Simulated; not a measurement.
Potential energy curve for Al2, singlet (an excited spin state: the ground state is a triplet).

- RHF/aug-cc-pVDZ
- RMP2 = MP2 on RHF/aug-cc-pVDZ, frozen core
- RKS-B3LYP = unnamed code with restricted B3LYP/aug-cc-pVDZ
- RKS-BLYP = restricted BLYP/aug-cc-pVDZ
- FCI = full CI/aug-cc-pVDZ, frozen core

All curves are set to zero at 3.06 Å and compared with full CI in the same basis at 3.06, 3.29, 3.52, 3.87, 4.30, 4.73, 5.30 Å.

Q: Order the methods by the spread of their error (largest minus smallest) over these points.

A: RKS-BLYP has the smallest spread and RHF the largest. In order (kcal/mol): RKS-BLYP 5.17, RKS-B3LYP 9.34, RMP2 12.92, RHF 19.36.

Errors against full CI at some of the points (kcal/mol):

```json
[
 {"method": "RKS-BLYP", "3.87 Å": "-1.5", "4.73 Å": "1.0", "5.30 Å": "3.7"},
 {"method": "RKS-B3LYP", "3.87 Å": "0.6", "4.73 Å": "5.1", "5.30 Å": "9.0"},
 {"method": "RMP2", "3.87 Å": "2.7", "4.73 Å": "8.6", "5.30 Å": "12.9"},
 {"method": "RHF", "3.87 Å": "3.8", "4.73 Å": "12.5", "5.30 Å": "19.4"}
]
```

The scan ran from 1.74 to 8.18 Å; beyond the distances shown full CI changes its symmetry label. The restricted form behind RHF, RMP2, RKS-B3LYP, RKS-BLYP keeps the bonding electrons paired and can't separate into open-shell fragments. The T1 diagnostic of CCSD on the restricted reference of RMP2 exceeds 0.045 at 5.30 Å. Also computed but left out beside FCI, since their determinant holds another spin at the minimum (<S²> over 0.7 above the pure value): UMP2, UCCSD, UCCSD(T), UKS-B3LYP, UKS-BLYP.
